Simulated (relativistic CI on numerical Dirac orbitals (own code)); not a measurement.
**Electric-dipole transitions in Og XCI**

Calculated at this level of theory: Dirac-Coulomb-Breit CI, KLI orbitals optimised for each configuration, model QED (radiative potential, 1s self-energy scaled to tabulated hydrogen-like ionisation energies up to Z = 110 and extrapolated), unscaled Slater integrals (own radial code, finite nucleus).

CI space (outside the closed core [Ne]): 3s2.3p6.3d10, 3s2.3p6.3d9.4s, 3s2.3p6.3d9.4p, 3s2.3p6.3d9.4d, 3s2.3p6.3d8.4s2, 3s2.3p5.3d10.4s, 3s2.3p6.3d9.4f, 3s2.3p6.3d8.4s.4p, 3s2.3p5.3d10.4p, 3s2.3p6.3d8.4s.4d, 3s2.3p6.3d8.4p2, 3s2.3p6.3d9.5s, 3s2.3p5.3d9.4s2, 3s2.3p5.3d10.4d, 3s2.3p6.3d9.5p, 3s2.3p6.3d8.4p.4d, 3s2.3p5.3d10.4f, 3s2.3p5.3d9.4s.4p, 3s2.3p6.3d9.5d, 3s2.3p6.3d9.5f, 3s2.3p6.3d9.5g, 3s2.3p6.3d8.4d2, 3s.3p6.3d10.4s, 3s2.3p5.3d9.4s.4d, 3s2.3p5.3d9.4p2, 3s2.3p4.3d10.4s2, 3s2.3p6.3d9.6s, 3s2.3p6.3d9.6p, 3s.3p6.3d9.4s2, 3s2.3p5.3d10.5s, 3s2.3p5.3d9.4p.4d, 3s.3p6.3d10.4p, 3s2.3p6.3d9.6d, 3s2.3p4.3d10.4s.4p, 3s2.3p5.3d10.5p, 3s2.3p5.3d9.4d2. Levels of other configurations are missing.

```csv
λ vac (Å),Lower,Upper,A (s⁻¹),E lower (10³ cm⁻¹),E upper (10³ cm⁻¹)
1.7007,3s2.3p6.3d10 1S_0 [1],3s2.3p6.3d9.4f 1P°_1 [59],3.06e+15,0.0,58800.3
1.8304,3s2.3p6.3d10 1S_0 [1],3s2.3p6.3d9.4f 1P°_1 [46],2.93e+15,0.0,54632.1
2.2201,3s2.3p6.3d9.4s 3D_3 [2],3s2.3p5.3d9.4s2 3F°_4 [188],2.46e+14,34152.4,79195.8
4.1432,3s2.3p6.3d9.4d 3G_5 [23],3s2.3p6.3d9.5f 3H°_6 [136],1.82e+14,51174.2,75310.3
4.4697,3s2.3p6.3d9.4f 3H°_4 [56],3s2.3p6.3d9.5g 3I_5 [211],3.11e+14,58457.5,80830.1
4.4731,3s2.3p6.3d9.4f 3H°_5 [34],3s2.3p6.3d9.5g 3I_6 [153],3.10e+14,53570.6,75926.6
4.4851,3s2.3p6.3d9.4f 3G°_4 [37],3s2.3p6.3d9.5g 3H_5 [156],2.64e+14,53667.4,75963.2
4.5612,3s2.3p6.3d9.4f 3H°_6 [38],3s2.3p6.3d9.5g 3I_7 [158],3.13e+14,54163.3,76087.4
4.5668,3s2.3p6.3d9.4f 3H°_5 [61],3s2.3p6.3d9.5g 3I_6 [223],3.13e+14,59098.3,80995.4
4.5747,3s2.3p6.3d9.4f 3F°_4 [42],3s2.3p6.3d9.5g 3G_5 [163],2.59e+14,54266.9,76126.3
4.5797,3s2.3p6.3d9.4f 3G°_5 [43],3s2.3p6.3d9.5g 3H_6 [161],2.82e+14,54289.9,76125.3
7.4082,3s2.3p6.3d9.4p 3P°_2 [4],3s2.3p6.3d9.4d 3D_2 [20],4.63e+13,35883.5,49382.1
7.4297,3s2.3p5.3d10.4p 3D_2 [13],3s2.3p5.3d10.4d 3F°_3 [66],5.76e+13,46709.8,60169.2
7.4347,3s2.3p6.3d9.4p 3F°_2 [8],3s2.3p6.3d9.4d 3G_3 [40],5.74e+13,40757.2,54207.6
7.4419,3s2.3p6.3d9.4p 3F°_3 [5],3s2.3p6.3d9.4d 3G_4 [19],5.70e+13,35894.6,49331.9
7.7942,3s2.3p6.3d9.4s 3D_3 [2],3s2.3p6.3d9.4p 3D°_3 [17],2.89e+13,34152.4,46982.4
7.8308,3s2.3p5.3d10.4s 3P°_2 [10],3s2.3p5.3d10.4p 3D_3 [52],5.06e+13,44951.6,57721.7
7.8374,3s2.3p6.3d9.4s 1D_2 [3],3s2.3p6.3d9.4p 1D°_2 [15],4.10e+13,34189.6,46949.0
7.8426,3s2.3p6.3d9.4s 3D_2 [7],3s2.3p6.3d9.4p 3F°_3 [29],5.10e+13,39058.1,51809.0
7.8450,3s2.3p6.3d9.4s 3D_3 [2],3s2.3p6.3d9.4p 3F°_4 [14],5.08e+13,34152.4,46899.3
```

Terms are leading LS components. Brackets give the number of a level in order of energy, since labels repeat. The list gives strong lines, with weight on those to low levels, without lines whose two gauges differ by over a factor of 2.5, among the lowest 400 of 2705 levels, so that lines to higher ones, which can be the strongest, are missing. Levels whose partners in the same complex of configurations lie outside the list can be far off, and so can their lines. Rates are taken at the computed energies, electric ones in the length gauge.

At this charge energies of transitions that change n are usually good to better than 1 %, and those within a shell (Δn = 0) to a few per cent.

LS names give the leading component of a level, which can be under half, so a name can repeat, a term be missing and a line seem to break the LS rules.

Cost: the calculation behind this took 3.2 s (wall time) on one thread (processor not recorded).
